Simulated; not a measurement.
Reactions of C2H2BF, SMILES `C#CBF`.

Calculated with an electronic-structure code (gas phase, PBE0-D4/def2-TZVP geometries, no zero-point term in ΔE). CBS: MP2 limit from def2 TZ/QZ plus the TZ coupled-cluster correction, frozen cores. This one scheme is used for every species. For Se outer-core shells are correlated without core-valence functions, which leaves a few kJ/mol of doubt a bond. Scalar relativity is left out up to krypton. Each species was taken in one conformer, which may not be the lowest. Close contacts that the SMILES don't draw, and that count in the energies: Se···B 2.28 Å in `C#CB[SiH2][SeH]`.

Question: Order these by ΔE at CCSD(T)/CBS, lowest first. (An estimate is asked.)
A. `C#CBF` + `C=CC` → `C#C/C=C/C` + `BF`
B. `C#CBF` + `BCl` → `FBBCl` + `C#C`
C. `C#CBF` + H₂ → `BC#C` + H–F
D. `C#CBF` → `FC1=CB1`
E. `C#CBF` + `C#C[Se]C` → `C#C[Se]BF` + `C#CC`
F. `C#CBF` + `O[SiH2]S` → `O[SiH2]SBF` + `C#C`
G. `C#CBF` + `[SiH3][SeH]` → `C#CB[SiH2][SeH]` + H–F
H. `C#CBF` → `FB1C=C1`

Answer: E (-9.2 kcal/mol), F (-6.6 kcal/mol), H (+0.4 kcal/mol), A (+12.8 kcal/mol), B (+18.0 kcal/mol), C (+27.9 kcal/mol), G (+33.7 kcal/mol), D (+43.9 kcal/mol).

Largest T1 diagnostic: 0.015, for `C#CBF`.

Wall times of runs on species here (2 to 11 atoms): PBE0-D4/def2-TZVP relaxation (19 runs), 0.15 to 45 s each; PBE0-D4/def2-TZVP vibrational analysis (17 runs), 0.15 s to 3.3 min each. They ran on 2 to 4 threads of various AMD EPYC, Arm Neoverse and Intel Xeon processors (where recorded). Some hosts were shared with other jobs. The program was a development build.
